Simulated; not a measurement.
Reactions of C$_{3}$H$_{7}$BSSi, SMILES `C#CSB[SiH2]C`.

Gas-phase electronic energies from the program, PBE0-D4/def2-TZVP geometries. CCSD(T)/CBS adds triple-zeta CCSD(T) − MP2 to the extrapolated MP2 energy (def2 sets, frozen cores). This one scheme is used for every species, atoms too. Functionals use def2-TZVPP. No spin–orbit coupling; open shells (•) take unrestricted orbitals. Spin–orbit coupling would lower the free atoms: a little for B, C, S, Si. For Br outer-core shells are correlated without core-valence functions, so the limit isn't a true one: a few kJ/mol of doubt a bond, and 10 to 20 or more in all where bonds break to atoms. Scalar relativity is left out up to krypton. One conformer a species, not always the lowest.

| reaction | CCSD(T)/CBS(def2) (kcal/mol) |
| --- | --- |
| `C#CSB[SiH2]C` → `BSC#C` + `C[SiH]` | ? |
| `C#CSB[SiH2]C` + `[SiH3]Cl` → `C[SiH2]BCl` + `C#CS[SiH3]` | 2.7 |
| `C#CSB[SiH2]C` + `NCS` → `C[SiH2]BS` + `C#CSCN` | -15.6 |
| `C#CSB[SiH2]C` + `[SiH3]S` → `C[SiH2]S[SiH3]` + `BSC#C` | -18.0 |
| `C#CSB[SiH2]C` + HCl → `C[SiH2]BCl` + `C#CS` | -5.0 |
| `C#CSB[SiH2]C` + `NCF` → `C[SiH2]NCF` + `BSC#C` | ? |
| `C#CSB[SiH2]C` + `C#CCO` → `C#CB[SiH2]C` + `C#CSCO` | 4.9 |
| `C#CSB[SiH2]C` + CH₃NH₂ → `C[SiH2]BN` + `C#CSC` | -27.0 |
| `C#CSB[SiH2]C` → B• + 3 C• + 7 H• + S• + Si• | ? |
| `C#CSB[SiH2]C` + HBr → `C[SiH2]BBr` + `C#CS` | -4.5 |

Q: Fill in the missing values. (Best estimate.)

A: Computed: `C#CSB[SiH2]C` → `BSC#C` + `C[SiH]`: +54.6 kcal/mol; `C#CSB[SiH2]C` + `NCF` → `C[SiH2]NCF` + `BSC#C`: -12.3 kcal/mol; `C#CSB[SiH2]C` → B• + 3 C• + 7 H• + S• + Si•: +1158.3 kcal/mol.

Largest T1 diagnostic: 0.014, for `C[SiH2]BS`.

Wall-clock times of runs on species here (2 to 13 atoms): PBE0-D4/def2-TZVPP single point (23 runs), 0.2 to 6 s each; PBE0-D4/def2-TZVP relaxation (23 runs), 0.65 to 74 s each; CCSD(T)/def2-TZVPP single point (23 runs), 0.25 s to 10 min each; PBE0-D4/def2-TZVP vibrational analysis (20 runs), 1.5 s to 4.9 min each. They ran on 2 to 4 threads of various AMD EPYC, Arm Neoverse and Intel Xeon processors (where recorded). Some hosts were shared with other jobs. The program was a development build.
